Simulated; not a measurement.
No+, 101 electrons, occupied as [Rn] 5f14 7d1 (not the ground configuration).

All-electron calculation, scalar-relativistic Kohn-Sham, r2SCAN, spin-polarised, spherical densities, finite nucleus; open shells are filled with parallel spins first (spin-orbit coupling, left out, can overturn this in heavy ions); meta-GGA in the generalised Kohn-Sham scheme; Fermi nuclear charge, rms radius 5.9 fm (estimated from 0.836 A^(1/3) + 0.57 fm). Program: a radial shooting solver on a logarithmic mesh with Libxc functionals.

Energy parts (eV):
total: -994455.18
kinetic: 1229026.98
electron-nucleus: -2571798.97
Hartree: 363866.06
exchange-correlation: -15549.25

Orbitals (lengths in bohr, moments of r in powers of bohr; <r^-3> diverges for s and p1/2):
| orbital | occ. | eigenvalue (eV) | <r^-3> | <r> | <r^2> |
|---|---|---|---|---|---|
| 1s up | 1 | -150106.2 | - | 0.01161 | 0.0001927 |
| 1s down | 1 | -150106.2 | - | 0.01161 | 0.0001927 |
| 2s up | 1 | -29293.79 | - | 0.04868 | 0.002837 |
| 2s down | 1 | -29293.79 | - | 0.04868 | 0.002837 |
| 2p up | 3 | -23317.66 | 74760 | 0.04691 | 0.002707 |
| 2p down | 3 | -23317.66 | 74760 | 0.04691 | 0.002707 |
| 3s up | 1 | -7653.389 | - | 0.1260 | 0.01822 |
| 3s down | 1 | -7653.389 | - | 0.1260 | 0.01822 |
| 3p up | 3 | -6027.981 | 18940 | 0.1328 | 0.02051 |
| 3p down | 3 | -6027.982 | 18940 | 0.1328 | 0.02051 |
| 3d up | 5 | -4835.195 | 1884 | 0.1216 | 0.01728 |
| 3d down | 5 | -4835.195 | 1884 | 0.1216 | 0.01728 |
| 4s up | 1 | -2075.723 | - | 0.2701 | 0.08232 |
| 4s down | 1 | -2075.722 | - | 0.2701 | 0.08232 |
| 4p up | 3 | -1545.940 | 5260 | 0.2955 | 0.09915 |
| 4p down | 3 | -1545.940 | 5260 | 0.2955 | 0.09915 |
| 4d up | 5 | -1089.017 | 487.1 | 0.3054 | 0.1072 |
| 4d down | 5 | -1089.016 | 487.1 | 0.3054 | 0.1072 |
| 4f up | 7 | -633.6305 | 112.6 | 0.2946 | 0.1006 |
| 4f down | 7 | -633.6298 | 112.6 | 0.2946 | 0.1006 |
| 5s up | 1 | -488.2263 | - | 0.5476 | 0.3350 |
| 5s down | 1 | -488.2234 | - | 0.5476 | 0.3351 |
| 5p up | 3 | -318.5484 | 1359 | 0.6224 | 0.4346 |
| 5p down | 3 | -318.5474 | 1359 | 0.6224 | 0.4346 |
| 5d up | 5 | -160.4139 | 106.8 | 0.7168 | 0.5836 |
| 5d down | 5 | -160.4146 | 106.8 | 0.7168 | 0.5836 |
| 5f up | 7 | -16.9007 | 13.25 | 1.045 | 1.351 |
| 5f down | 7 | -16.8860 | 13.26 | 1.044 | 1.348 |
| 6s up | 1 | -76.1215 | - | 1.211 | 1.642 |
| 6s down | 1 | -76.1014 | - | 1.211 | 1.641 |
| 6p up | 3 | -37.5127 | 196.4 | 1.548 | 2.703 |
| 6p down | 3 | -37.4575 | 196.8 | 1.547 | 2.700 |
| 7d up | 1 | -3.3799 | 0.7846 | 7.880 | 69.50 |

The highest occupied level is 7d up at -3.380 eV. Summed over all electrons, <r^2> = 120.6 bohr^2, which gives a Langevin (diamagnetic) susceptibility term of -95.5 x 10^-6 cm^3/mol. Spin moment in Bohr magnetons: 1. The electron density at the nucleus is 1.636e+07 e/bohr^3 (large components only). The density falls to 0.001 e/bohr^3 at r = 3.41 bohr. The spin density at the nucleus is -2.969 e/bohr^3 (1s 0.004, 2s -0.147, 3s 0.104, 4s 0.093, 5s 0.146, 6s -3.169).

Cost: the calculation behind this took 0.37 s on one thread (processor not recorded).
